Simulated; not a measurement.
Values are calculated unless marked as measured or tabulated.
All-electron atom: U VI in [Rn] 7s1 (not the ground configuration).

Code: a radial shooting solver on a logarithmic mesh with Libxc functionals. Model: scalar-relativistic Kohn-Sham, PBEsol, spin-polarised, spherical densities, finite nucleus; open shells are filled with parallel spins first (spin-orbit coupling, left out, can overturn this in heavy ions); Fermi nuclear charge, rms radius 5.8571 fm.

Energy parts (hartree):
part                       energy
total                 -27949.6371
kinetic                32821.3543
electron-nucleus      -70507.9467
Hartree                10199.3596
exchange-correlation    -462.4044

Orbitals (lengths in bohr, moments of r in powers of bohr; <r^-3> diverges for s and p1/2):
| orbital | occ. | eigenvalue (hartree) | <r^-3> |
|---|---|---|---|
| 1s up | 1 | -4260.972 | - |
| 1s down | 1 | -4260.971 | - |
| 2s up | 1 | -798.7899 | - |
| 2s down | 1 | -798.7894 | - |
| 2p up | 3 | -664.6638 | 47470 |
| 2p down | 3 | -664.6634 | 47470 |
| 3s up | 1 | -203.5323 | - |
| 3s down | 1 | -203.5319 | - |
| 3p up | 3 | -166.2744 | 11510 |
| 3p down | 3 | -166.2739 | 11510 |
| 3d up | 5 | -133.8022 | 1280 |
| 3d down | 5 | -133.8018 | 1280 |
| 4s up | 1 | -53.65508 | - |
| 4s down | 1 | -53.65442 | - |
| 4p up | 3 | -41.47239 | 3028 |
| 4p down | 3 | -41.47167 | 3028 |
| 4d up | 5 | -29.17070 | 306.9 |
| 4d down | 5 | -29.16990 | 306.9 |
| 4f up | 7 | -16.13354 | 68.54 |
| 4f down | 7 | -16.13274 | 68.54 |
| 5s up | 1 | -13.77734 | - |
| 5s down | 1 | -13.77592 | - |
| 5p up | 3 | -9.98674 | 724.4 |
| 5p down | 3 | -9.98499 | 724.5 |
| 5d up | 5 | -5.96759 | 60.82 |
| 5d down | 5 | -5.96505 | 60.85 |
| 6s up | 1 | -3.84718 | - |
| 6s down | 1 | -3.84173 | - |
| 6p up | 3 | -2.81320 | 148.7 |
| 6p down | 3 | -2.80316 | 150.3 |
| 7s up | 1 | -1.56110 | - |
| 7s down | 0 | -1.51799 | - |

The highest occupied level is 7s up at -42.480 eV. Summed over all electrons, <r^2> = 49.29 bohr^2, which gives a Langevin (diamagnetic) susceptibility term of -39 x 10^-6 cm^3/mol. The spin density at the nucleus is 421.1 e/bohr^3 (1s 1.2, 2s 0.3, 3s 0.1, 4s -0.1, 5s -0.2, 6s -3.6, 7s 423.3). The electron density at the nucleus is 6.757e+06 e/bohr^3 (large components only). Spin moment in Bohr magnetons: 1. The density falls to 0.001 e/bohr^3 at r = 3.89 bohr.

Cost: the calculation behind this took 0.33 s (wall time) on one thread (processor not recorded).
